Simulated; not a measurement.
`S[SiH2][CH2][GeH3]` + `[AlH2][O]CCCl` → `[AlH2][O]C[SiH2]S` + `ClC[CH2][GeH3]`  (redistribution)

Gas-phase electronic energies from the program, PBE0-D4/def2-TZVP geometries. CCSD(T)/CBS adds triple-zeta CCSD(T) − MP2 to the extrapolated MP2 energy (def2 sets, frozen cores). DFT in def2-TZVPP. HSE06 is defined as in plane-wave codes. For Ge outer-core shells are correlated without core-valence functions, which leaves a few kJ/mol of doubt a bond. Scalar relativity is left out up to krypton. One conformer a species, not always the lowest.

(1) Is it downhill or uphill in electronic energy at CCSD(T)/CBS, and by how much? (An estimate is asked.)

(2) What do these levels give: LDA (SPW92), HSE06-D4, CAM-B3LYP-D4, revPBE, BLYP, r2SCAN, r2SCAN0, BHLYP, RPA@PBE/def2-TZVPP, HF/def2-SVP, MP2/def2-SVP, HF/CBS(def2)? (Best estimate.)

(3) What do rigid-rotor, harmonic-oscillator terms from PBE0-D4/def2-TZVP frequencies (298.15 K, 1 bar) make of the CCSD(T)/CBS value? (An estimate is asked.)

Largest T1 diagnostic among the species: 0.013.

Results:

(1) The calculation gave: Uphill: ΔE = +38.5 kJ/mol.

(2) Computed: LDA (SPW92) 32.1, HSE06-D4 36.7, CAM-B3LYP-D4 35.4, revPBE 33.4, BLYP 31.3, r2SCAN 36.9, r2SCAN0 39.7, BHLYP 39.3, RPA@PBE/def2-TZVPP 37.3, HF/def2-SVP 42.5, MP2/def2-SVP 37.9, HF/CBS(def2) 45.2 kJ/mol.

(3) Computed: ΔZPE = -0.7 kJ/mol, ΔH = +37.6 kJ/mol, ΔS = -1 J/(mol·K), ΔG = +37.9 kJ/mol. Modes under 50 cm⁻¹ make the entropy rough.

From PBE to PBE0 (25 % exact exchange), in def2-TZVPP and without D4, ΔE moves by +4.5 kJ/mol. In def2-TZVPP, CCSD(T) changes the Hartree–Fock value by −6.3 kJ/mol (the triples alone add −0.9 kJ/mol) and MP2 changes it by −5.1 kJ/mol.

Wall-clock times of runs on species here (11 to 12 atoms): PBE0-D4/def2-TZVPP single point (4 runs), 2.7 to 4.4 s each; CAM-B3LYP-D4/def2-TZVPP single point (4 runs), 3.2 to 4.1 s each; CCSD(T)/def2-SVP single point (4 runs), 4.3 to 6 s each; PBE0-D4/def2-TZVP relaxation (4 runs), 24 to 54 s each; CCSD(T)/def2-TZVPP single point (4 runs), 1.9 to 3.2 min each; PBE0-D4/def2-TZVP vibrational analysis (4 runs), 2.3 to 3.1 min each. They ran on 4 threads of various Arm Neoverse and Intel Xeon processors. The hosts were shared, and the program was a development build.
